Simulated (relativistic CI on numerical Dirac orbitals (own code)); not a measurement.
# Electric-dipole lines of Rn³⁺

These numbers are calculated, not measured: Dirac-Coulomb-Breit CI, separate exchange-only KLI orbitals for each configuration, a model potential for QED, valence Slater integrals scaled by 0.85, P86 correlation energy added to each configuration (own radial code, finite nucleus).

Configuration list (outside the closed core [Xe] 4f14 5d10): 6s2 6p3, 6s 6p4, 6s2 6p2 6d, 6p5, 6s2 6p2 6f, 6s2 6p2 7s, 6s 6p3 6d, 6s2 6p2 7p, 6s2 6p2 5f, 6s2 6p2 8s, 6s2 6p2 7d, 6s 6p3 6f, 6s2 6p2 8p, 6s2 6p 6d2, 6s2 6d3, 6s2 6d2 6f, 6s2 6d2 7s, 6s 6p 6d3, 6s2 6d2 7p. Double excitations out of closed p, d and f shells are left out; levels of such configurations are missing from the list, as are those of other unlisted configurations, and high levels can miss mixing partners. These lack a partner that the ground configuration has and come out too high: 6s2 6p2 5f, 6s2 6p2 8s, 6s2 6p2 7d, 6s 6p3 6f, 6s2 6p2 8p.

| λ vac (nm) | Lower | Upper | A (s⁻¹) | E lower (eV) | E upper (eV) |
| --- | --- | --- | --- | --- | --- |
| 45.520 | 6s2 6p3 2D°_5/2 [3] | 6s2 6p2 7d 2F_7/2 [127] | 8.16e+09 | 4.5907 | 31.8278 |
| 53.156 | 6s2 6p3 4S°_3/2 [1] | 6s2 6p2 6d 2D_3/2 [35] | 7.64e+09 | 0.0000 | 23.3247 |
| 53.217 | 6s2 6p3 2D°_3/2 [2] | 6s 6p4 2P_1/2 [77] | 2.65e+10 | 3.7550 | 27.0530 |
| 53.357 | 6s2 6p3 2D°_3/2 [2] | 6s2 6p2 6d 2D_3/2 [76] | 8.68e+09 | 3.7550 | 26.9918 |
| 54.445 | 6s2 6p3 4S°_3/2 [1] | 6s2 6p2 6d 2S_1/2 [34] | 1.74e+10 | 0.0000 | 22.7725 |
| 55.348 | 6s2 6p3 2D°_5/2 [3] | 6s2 6p2 6d 2D_3/2 [76] | 1.44e+10 | 4.5907 | 26.9918 |
| 55.447 | 6s2 6p3 4S°_3/2 [1] | 6s2 6p2 7s 2D_3/2 [33] | 1.88e+10 | 0.0000 | 22.3608 |
| 55.528 | 6s2 6p3 4S°_3/2 [1] | 6s2 6p2 6d 2F_5/2 [32] | 5.19e+09 | 0.0000 | 22.3281 |
| 55.646 | 6s2 6p3 2P°_1/2 [4] | 6s2 6p2 6d 2D_3/2 [82] | 2.00e+10 | 5.7991 | 28.0799 |
| 55.729 | 6s2 6p3 4S°_3/2 [1] | 6s 6p4 4P_3/2 [31] | 9.48e+09 | 0.0000 | 22.2477 |
| 56.116 | 6s2 6p3 4S°_3/2 [1] | 6s2 6p2 6d 2P_1/2 [29] | 1.28e+10 | 0.0000 | 22.0941 |
| 56.502 | 6s2 6p3 2D°_5/2 [3] | 6s2 6p2 6d 2D_5/2 [73] | 1.69e+10 | 4.5907 | 26.5341 |
| 56.820 | 6s2 6p3 2D°_5/2 [3] | 6s2 6p2 6d 2F_7/2 [71] | 1.97e+10 | 4.5907 | 26.4114 |
| 57.534 | 6s2 6p3 2P°_3/2 [5] | 6s 6p4 2P_1/2 [116] | 2.47e+10 | 9.6702 | 31.2198 |
| 57.662 | 6s2 6p3 4S°_3/2 [1] | 6s2 6p2 6d 4P_5/2 [28] | 2.05e+10 | 0.0000 | 21.5020 |
| 58.145 | 6s2 6p3 2D°_3/2 [2] | 6s 6p4 2P_3/2 [50] | 9.78e+09 | 3.7550 | 25.0783 |
| 58.263 | 6s 6p4 4P_5/2 [7] | 6s 6p3 6d 4D°_7/2 [191] | 1.60e+10 | 15.5563 | 36.8365 |
| 60.300 | 6s2 6p2 6d 4F_3/2 [6] | 6s2 6p 6d2 4G°_5/2 [175] | 1.52e+10 | 15.3408 | 35.9019 |
| 60.517 | 6s2 6p3 2D°_5/2 [3] | 6s 6p4 2P_3/2 [50] | 9.81e+09 | 4.5907 | 25.0783 |
| 62.598 | 6s2 6p3 2D°_3/2 [2] | 6s 6p4 2D_5/2 [36] | 7.51e+09 | 3.7550 | 23.5614 |
| 64.872 | 6s2 6p3 2P°_3/2 [5] | 6s2 6p2 6d 2D_5/2 [86] | 2.63e+10 | 9.6702 | 28.7823 |
| 65.356 | 6s2 6p3 2D°_5/2 [3] | 6s 6p4 2D_5/2 [36] | 7.81e+09 | 4.5907 | 23.5614 |
| 65.368 | 6s2 6p3 2P°_3/2 [5] | 6s2 6p2 6d 2D_3/2 [85] | 2.38e+10 | 9.6702 | 28.6374 |
| 66.755 | 6s2 6p3 2D°_3/2 [2] | 6s2 6p2 6d 2F_5/2 [32] | 1.03e+10 | 3.7550 | 22.3281 |
| 67.045 | 6s2 6p3 2D°_3/2 [2] | 6s 6p4 4P_3/2 [31] | 4.89e+09 | 3.7550 | 22.2477 |
| 70.396 | 6s2 6p3 2D°_5/2 [3] | 6s2 6p2 6d 2G_7/2 [30] | 8.62e+09 | 4.5907 | 22.2032 |
| 70.745 | 6s2 6p3 2P°_1/2 [4] | 6s2 6p2 6d 2D_3/2 [35] | 5.42e+09 | 5.7991 | 23.3247 |
| 72.317 | 6s2 6p3 4S°_3/2 [1] | 6s 6p4 4P_5/2 [9] | 3.61e+09 | 0.0000 | 17.1446 |
| 73.208 | 6s 6p4 4P_3/2 [10] | 6s 6p3 6d 4D°_5/2 [172] | 5.01e+09 | 18.1943 | 35.1302 |
| 249.48 | 6s2 6p2 7s 4P_1/2 [8] | 6s2 6p2 7p 4D°_3/2 [27] | 6.04e+08 | 16.3849 | 21.3547 |

Terms are leading LS components. Brackets give the number of a level in order of energy, since labels repeat. The list gives strong lines, with weight on those to low levels, without lines whose two gauges differ by over a factor of 2.5, among the lowest 192 of 759 levels, so that lines to higher ones, which can be the strongest, are missing, and without lines across small gaps between configurations, and without 4 lines that miss the measured interval by over 3.5 %, start from a term whose rates miss tabulated ones by over 60 %, have gauges far apart or, lacking measured levels, span too small a gap for the errors found; lines with a level outside our table were not tested and can miss by more. Levels whose partners in the same complex of configurations lie outside the list can be far off, and so can their lines. Rates are taken at the computed energies, electric ones in the length gauge.

For a near-neutral ion this model can misplace configurations by up to about 10,000 cm⁻¹ (more where the count of f electrons changes) and terms by 10 to 25 % of their spread. Rates follow the energies as ν³ (E1, M1) or ν⁵ (E2), so they and the lifetimes can be off by large factors. The fine structure of a lone outer electron comes out too small, for d and f at times inverted, and misplaced configurations move strength between like terms.

LS names give the leading component of a level, which can be under half, so a name can repeat, a term be missing and a line seem to break the LS rules.

The calculation behind this took 2 s of wall time on one thread of Intel Xeon 6975P-C (Granite Rapids). The host was shared with other jobs, which can slow a run.
